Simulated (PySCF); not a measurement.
Highest occupied level (eV) of eight compounds of closed-shell metals: PBE beside PBE0, computed with PySCF for isolated molecules in the bases named; differences from unrounded values. The eight are the first of their class met in an unordered collection, after screening for sound electronic states; none was chosen by its value. Each molecule has one DFT geometry for both levels.

```csv
molecule,basis,PBE0
"C₃H₆AlCl, SMILES [Al]([Cl])([CH]=C)[CH3]",def2-TZVP,-7.99
"Al(Me)(OH)(PH2) (CH6AlOP), SMILES [PH2][Al]([OH])[CH3]",def2-TZVP,-7.04
"Zn(F)(OSiH3) (FH3OSiZn), SMILES [F][Zn][O][SiH3]",def2-TZVP,-8.63
"Al(Cl)3(NH3) (AlCl3H3N), SMILES N.[Cl][Al]([Cl])[Cl] (of its parts, which are bonded in the computed structure), neutral, multiplicity 1",def2-TZVP,-8.53
"Ga(F)(OH)2(OH2) (FGaH4O3), SMILES O.[Ga]([OH])([F])[OH] (of its parts, which are bonded in the computed structure), neutral, multiplicity 1",def2-TZVP,-8.66
"Ga(H)(Me)(OMe) (C2H7GaO), SMILES C[O][GaH][CH3]",def2-TZVP,-7.62
"Al(H)2(Me)(MeCN) (C3H8AlN), SMILES CC#N.[CH3][AlH2] (of its parts, which are bonded in the computed structure), neutral, multiplicity 1",def2-TZVP,-6.86
"Mg(F)(NMe2) (C2H6FMgN), SMILES [F][Mg][N](C)C",def2-TZVP,-5.70
```

Q: Estimate the PBE values and say how PBE differs from PBE0 over the set. (Estimate from the structure and the level; the computed values follow.)

A: 
```json
[
 {"molecule": "C₃H₆AlCl, SMILES [Al]([Cl])([CH]=C)[CH3]", "PBE": "-6.69", "difference": "1.30"},
 {"molecule": "Al(Me)(OH)(PH2) (CH6AlOP), SMILES [PH2][Al]([OH])[CH3]", "PBE": "-5.94", "difference": "1.11"},
 {"molecule": "Zn(F)(OSiH3) (FH3OSiZn), SMILES [F][Zn][O][SiH3]", "PBE": "-7.19", "difference": "1.44"},
 {"molecule": "Al(Cl)3(NH3) (AlCl3H3N), SMILES N.[Cl][Al]([Cl])[Cl] (of its parts, which are bonded in the computed structure), neutral, multiplicity 1", "PBE": "-7.11", "difference": "1.41"},
 {"molecule": "Ga(F)(OH)2(OH2) (FGaH4O3), SMILES O.[Ga]([OH])([F])[OH] (of its parts, which are bonded in the computed structure), neutral, multiplicity 1", "PBE": "-6.90", "difference": "1.76"},
 {"molecule": "Ga(H)(Me)(OMe) (C2H7GaO), SMILES C[O][GaH][CH3]", "PBE": "-6.18", "difference": "1.44"},
 {"molecule": "Al(H)2(Me)(MeCN) (C3H8AlN), SMILES CC#N.[CH3][AlH2] (of its parts, which are bonded in the computed structure), neutral, multiplicity 1", "PBE": "-5.65", "difference": "1.21"},
 {"molecule": "Mg(F)(NMe2) (C2H6FMgN), SMILES [F][Mg][N](C)C", "PBE": "-4.48", "difference": "1.22"}
]
```
PBE lies below PBE0 in 0 and above it in 8 of the eight; the mean signed difference is 1.36 and the largest 1.76 eV.
